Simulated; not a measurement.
The numbers below are computed, except where a source is named.
Task: The mean radii <r> (bohr) of the occupied orbitals of an atom or ion are listed with their occupations. Code: a radial shooting solver on a logarithmic mesh with Libxc functionals. Model: scalar-relativistic Kohn-Sham, TASK exchange with Perdew-Wang LDA correlation, spin-polarised, spherical densities, finite nucleus; meta-GGA in the generalised Kohn-Sham scheme; Fermi nuclear charge, rms radius of each element as measured or else 0.836 A^(1/3) + 0.57 fm.

orbital  occ.      <r>
1s up       1  0.01457
1s down     1  0.01457
2s up       1  0.06123
2s down     1  0.06123
2p up       3  0.05642
2p down     3  0.05642
3s up       1   0.1579
3s down     1   0.1579
3p up       3   0.1612
3p down     3   0.1612
3d up       5   0.1464
3d down     5   0.1464
4s up       1   0.3443
4s down     1   0.3443
4p up       3   0.3689
4p down     3   0.3689
4d up       5   0.3844
4d down     5   0.3844
4f up       7   0.3877
4f down     7   0.3876
5s up       1   0.7332
5s down     1   0.7332
5p up       3   0.8255
5p down     3   0.8253
5d up       5   0.9880
5d down     5   0.9871
6p down     3    1.928
6p up       3    1.918
7p up       2    4.496

Name the element and its charge. Open shells, if any, are filled with parallel spins first.

Result: Z = 88, radium, charge +2: Ra2+ in [Xe] 4f14 5d10 6p6 7p2. The 1s radius gives Z: for a bare nucleus <r> = (2 gamma + 1)/(2Z) with gamma = sqrt(1 - (Z/c)^2), 0.01439 bohr for Z = 88, and screening makes it slightly larger (0.01457 here). The occupations add up to 86, and the charge is Z minus that.

Time and hardware: the run behind this took 0.3 s (wall time) on one thread of Arm Neoverse V2. The host was shared with other jobs, which can slow a run.
